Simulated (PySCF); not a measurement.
What settings do to a single point of CeCl3(NH3)

The sound run of CeCl3(NH3) (singlet in the valence; each metal's 4f electrons, 1 of them, lie in its core potential, out of spins and levels) uses PySCF 2.14.0, RKS PBE0, Ce lcecp-1-SVP with ECP47, Cl def2-SVP, N def2-SVP, H def2-SVP; non-relativistic Hamiltonian with scalar-relativistic core potentials where named; density fitting; no spin-orbit coupling, grid (50, 194), threshold 1e-8 Eh and 55 cycles, at the relaxed geometry:

```xyz
8

Ce    0.0554   -0.0554    0.0554
Cl    1.1983    1.9931    1.1983
Cl   -1.9931   -1.1983    1.1983
Cl    1.1983   -1.1983   -1.9931
N    -1.4495    1.4495   -1.4495
H    -2.0602    2.0602   -0.9023
H    -0.9023    2.0602   -2.0602
H    -2.0602    0.9023   -2.0602
```

There Ce1 has a Mulliken charge of 0.90 e and the dipole about the centre of mass is 4.81 D. Each run below changes one thing and starts from free metal ions and neutral atoms unless it says otherwise; with 55 cycles, smearing, a level shift and second-order steps follow where DIIS fails, and their cycles count. Energy shifts count from the sound run. On f atoms grids over 110 angular points are at least (60, 302).

| change | outcome | cycles | energy shift (eV) | largest force component (eV/Å) | charge on Ce1 (e) | dipole about the centre of mass (D) |
| --- | --- | --- | --- | --- | --- | --- |
| threshold 0.001 | converged | 5 | 0.0000 | 0.01 | 0.90 | 4.82 |
| cycle limit 5 | not converged | 5 | – | – | – | – |

**Question.** One further run converged with energy shift (eV) 2.24, largest force component (eV/Å) 2.17, charge on Ce1 (e) 1.06, dipole about the centre of mass (D) 5.12. Which change was it?
A. H8 put 0.8 Å from Ce1, limit 84 cycles
B. all coordinates × 1.12
C. grid (99, 590)

**Answer.** B.

**Question.** And the other changes listed?

**Answer.** 
```tsv
change	outcome	cycles	energy shift (eV)	largest force component (eV/Å)	charge on Ce1 (e)	dipole about the centre of mass (D)
grid (99, 590)	converged	9	0.0016	0.01	0.90	4.81
H8 put 0.8 Å from Ce1, limit 84 cycles	converged	13	44.95	112.42	1.43	1.62
```

Unsound on purpose, so not properties of the compound: H8 put 0.8 Å from Ce1, limit 84 cycles.

Forces carry noise of the integration grid, about 0.01 to 0.03 eV/Å.

An lcecp potential fixes the number of 4f electrons, so in runs with it no electron can move into or out of that shell.

Run times: 7 timed runs behind this (inputs of 8 atoms; 1 unconverged or failed) lasted 2.5 to 78 s of wall time each (median 10 s), on 2 threads of AMD EPYC 7R43 (Zen 3). The hosts were shared with other jobs.
